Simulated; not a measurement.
Consider the redistribution: `C#C[SiH2]CCl` + `C[SiH](F)P` → `C#C[SiH2]P` + `C[SiH](F)CCl`.

Isolated molecules relaxed with PBE0-D4/def2-TZVP; ΔE leaves out vibrations. CBS: MP2 limit from def2 TZ/QZ plus the TZ coupled-cluster correction, frozen cores. DFT in def2-TZVPP. B3LYP here is the variant with VWN-RPA as its local correlation; programs differ in this. One conformer a species, not always the lowest.

```tsv
level	ΔE (kcal/mol)
r2SCAN-D4	-2.5
B3LYP-D4	-2.3
PBE0	-2.5
HF/def2-TZVPP	-2.6
SCS-MP2/def2-TZVPP	-2.4
CCSD/def2-TZVPP	-2.5
CCSD(T)/def2-TZVPP	-2.5
CCSD/CBS(def2)	-2.4
```

(1) What does CCSD(T)/CBS give? (Estimate.)

Largest T1 diagnostic among the species: 0.014.

Answers

(1) The calculation gave: -2.3 kcal/mol. The listed levels differ from it by -0.2, 0.0, -0.2, -0.3, -0.1, -0.2, -0.2, -0.1 kcal/mol.

CCSD(T)/CBS has its own doubt, a few kJ/mol and more with outer-core shells, so smaller differences from it don't rank the levels.

Wall-clock times of runs on species here: PBE0-D4/def2-TZVP vibrational analysis (2 runs), 2.7 to 2.9 min each. They ran on 2 threads of Arm Neoverse V1. Shared hosts; development build.
